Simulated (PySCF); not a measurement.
C3H7O, charge -1, singlet, at a GFN2-xTB geometry (a state made from the parent by changing its charge); HF/6-31G, TDHF (PySCF).

Here is a job for PySCF.
```python
from pyscf import gto, scf, tdscf

mol = gto.M(
    atom='''
C    -1.125223   -0.865603   -0.007601
C    -0.075260    0.294943   -0.236456
C     1.340982   -0.409148   -0.223194
O    -0.190142    1.300498    0.578353
H    -0.985793   -1.289939    0.986460
H    -1.022085   -1.657890   -0.753981
H    -2.131986   -0.453801   -0.065047
H    -0.225543    0.578428   -1.355385
H     1.530336   -0.824244    0.766503
H     1.402378   -1.209161   -0.965924
H     2.110830    0.331475   -0.435948
''',
    basis='6-31g',
    charge=-1,
    spin=0,
    verbose=4,
)

mf = scf.RHF(mol)
mf.kernel()
td = mf.TDHF()
td.nstates = 5
td.conv_tol = 1e-3
td.kernel()
td.analyze()
```

The log (banner, timings and long lists left out):

```
PySCF version 2.14.0

[INPUT] verbose = 4
[INPUT] num. atoms = 11
[INPUT] num. electrons = 34
[INPUT] charge = -1
[INPUT] spin (= nelec alpha-beta = 2S) = 0
[INPUT] symmetry False subgroup None
[INPUT] Mole.unit = angstrom
[INPUT] Symbol           X                Y                Z      unit          X                Y                Z       unit  Magmom
[INPUT]  1 C     -1.125223000000  -0.865603000000  -0.007601000000 AA   -2.126363299061  -1.635752602602  -0.014363808273 Bohr   0.0
[INPUT]  2 C     -0.075260000000   0.294943000000  -0.236456000000 AA   -0.142220788135   0.557361492358  -0.446837080510 Bohr   0.0
[INPUT]  3 C      1.340982000000  -0.409148000000  -0.223194000000 AA    2.534088717972  -0.773177664414  -0.421775532646 Bohr   0.0
[INPUT]  4 O     -0.190142000000   1.300498000000   0.578353000000 AA   -0.359316304777   2.457585045545   1.092928773321 Bohr   0.0
[INPUT]  5 H     -0.985793000000  -1.289939000000   0.986460000000 AA   -1.862878785513  -2.437631427395   1.864139232838 Bohr   0.0
[INPUT]  6 H     -1.022085000000  -1.657890000000  -0.753981000000 AA   -1.931460726026  -3.132958044655  -1.424817593126 Bohr   0.0
[INPUT]  7 H     -2.131986000000  -0.453801000000  -0.065047000000 AA   -4.028869641407  -0.857559605054  -0.122921015225 Bohr   0.0
[INPUT]  8 H     -0.225543000000   0.578428000000  -1.355385000000 AA   -0.426214499313   1.093070502780  -2.561306443344 Bohr   0.0
[INPUT]  9 H      1.530336000000  -0.824244000000   0.766503000000 AA    2.891915918562  -1.557595419816   1.448480743657 Bohr   0.0
[INPUT] 10 H      1.402378000000  -1.209161000000  -0.965924000000 AA    2.650110343115  -2.284983130505  -1.825331817144 Bohr   0.0
[INPUT] 11 H      2.110830000000   0.331475000000  -0.435948000000 AA    3.988890595516   0.626396967140  -0.823822324552 Bohr   0.0

nuclear repulsion = 125.542497194631
number of shells = 34
number of NR pGTOs = 116
number of NR cGTOs = 50
basis = 6-31g
ecp = {}

******** <class 'pyscf.scf.hf.RHF'> ********
method = RHF
initial guess = minao
damping factor = 0
level_shift factor = 0
DIIS = <class 'pyscf.scf.diis.CDIIS'>
diis_start_cycle = 1
diis_space = 8
diis_damp = 0
SCF conv_tol = 1e-09
SCF conv_tol_grad = None
SCF max_cycles = 50
direct_scf = True
direct_scf_tol = 1e-13
Set gradient conv threshold to 3.16228e-05
Initial guess from minao.
init E= -192.771761118162
  HOMO = -0.279492336505514  LUMO = 0.164518571469028  gap/eV = 12.08215
cycle= 1 E= -192.252001000134  delta_E= 0.52  |g|= 0.772  |ddm|= 2.76
  HOMO = 0.0817864946279162  LUMO = 0.395917700541957  gap/eV = 8.54795
cycle= 2 E= -192.329271611669  delta_E= -0.0773  |g|= 0.56  |ddm|= 2.04
  HOMO = -0.0756193533132912  LUMO = 0.409492722892264  gap/eV = 13.20057
cycle= 3 E= -192.389887858918  delta_E= -0.0606  |g|= 0.0474  |ddm|= 0.904
  HOMO = -0.085850023810448  LUMO = 0.410141219665288  gap/eV = 13.49661
cycle= 4 E= -192.390776350648  delta_E= -0.000888  |g|= 0.0124  |ddm|= 0.0865
  HOMO = -0.0841517939492431  LUMO = 0.41161243487618  gap/eV = 13.49043
cycle= 5 E= -192.390838134091  delta_E= -6.18e-05  |g|= 0.00436  |ddm|= 0.0255
  HOMO = -0.0842866872751973  LUMO = 0.411250174751632  gap/eV = 13.48424
cycle= 6 E= -192.390849273965  delta_E= -1.11e-05  |g|= 0.000944  |ddm|= 0.0179
  HOMO = -0.0843769677117296  LUMO = 0.411304854933102  gap/eV = 13.48819
cycle= 7 E= -192.390849926948  delta_E= -6.53e-07  |g|= 0.00015  |ddm|= 0.00428
  HOMO = -0.0844180794934166  LUMO = 0.41130782937214  gap/eV = 13.48939
cycle= 8 E= -192.390849940244  delta_E= -1.33e-08  |g|= 4.26e-05  |ddm|= 0.000552
  HOMO = -0.0844103635061901  LUMO = 0.411306371143356  gap/eV = 13.48914
cycle= 9 E= -192.390849940922  delta_E= -6.78e-10  |g|= 8.65e-06  |ddm|= 9.03e-05
  HOMO = -0.0844110581738313  LUMO = 0.411306321405268  gap/eV = 13.48916
Extra cycle  E= -192.390849940977  delta_E= -5.49e-11  |g|= 3.78e-06  |ddm|= 3.53e-05
converged SCF energy = -192.390849940977

******** <class 'pyscf.tdscf.rhf.TDHF'> for <class 'pyscf.scf.hf.RHF'> ********
nstates = 5 singlet
deg_eia_thresh = 1.000e-03
wfnsym = None
conv_tol = 0.001
eigh lindep = 1e-12
eigh level_shift = 0
eigh max_cycle = 100

Excitation energies (eV)
[8.00168125 8.18315941 9.3224508  9.48631053 9.58623408]

** Singlet excitation energies and oscillator strengths **
Excited State   1:      8.00168 eV    154.95 nm  f=0.0060
      16 -> 18       -0.65867
      16 -> 19       -0.10384
      16 -> 22       -0.18062
Excited State   2:      8.18316 eV    151.51 nm  f=0.0544
      17 -> 18        0.64083
      17 -> 19        0.10973
      17 -> 21       -0.10791
      17 -> 22        0.22622
Excited State   3:      9.32245 eV    133.00 nm  f=0.0129
      16 -> 18       -0.13094
      16 -> 19        0.62628
      16 -> 22        0.13073
      17 -> 20        0.19986
Excited State   4:      9.48631 eV    130.70 nm  f=0.1584
      16 -> 20        0.30610
      17 -> 18       -0.19122
      17 -> 19        0.53289
      17 -> 22        0.23869
Excited State   5:      9.58623 eV    129.34 nm  f=0.0019
      16 -> 21        0.65461
      16 -> 22       -0.10485
      17 -> 23       -0.11765

** Transition electric dipole moments (AU) **
state          X           Y           Z        Dip. S.      Osc.
  1         0.1712      0.0317     -0.0150      0.0305      0.0060
  2         0.0335      0.0627      0.5160      0.2713      0.0544
  3         0.2329      0.0431     -0.0204      0.0565      0.0129
  4         0.1418     -0.4446      0.6810      0.6815      0.1584
  5         0.0884      0.0164     -0.0077      0.0081      0.0019

** Transition velocity dipole moments (imaginary part, AU) **
state          X           Y           Z        Dip. S.      Osc.
  1         0.0590      0.0109     -0.0052      0.0036      0.0082
  2         0.0076      0.0159      0.1209      0.0149      0.0331
  3         0.0738      0.0137     -0.0065      0.0057      0.0111
  4         0.0396     -0.1201      0.1984      0.0554      0.1059
  5         0.0305      0.0056     -0.0027      0.0010      0.0018

** Transition magnetic dipole moments (imaginary part, AU) **
state          X           Y           Z
  1         0.1129     -0.5146      0.2015
  2         0.2588      0.0479     -0.0226
  3        -0.0636      0.3607      0.0358
  4         0.1983      0.0367     -0.0173
  5        -0.0222     -0.0191     -0.2943
```
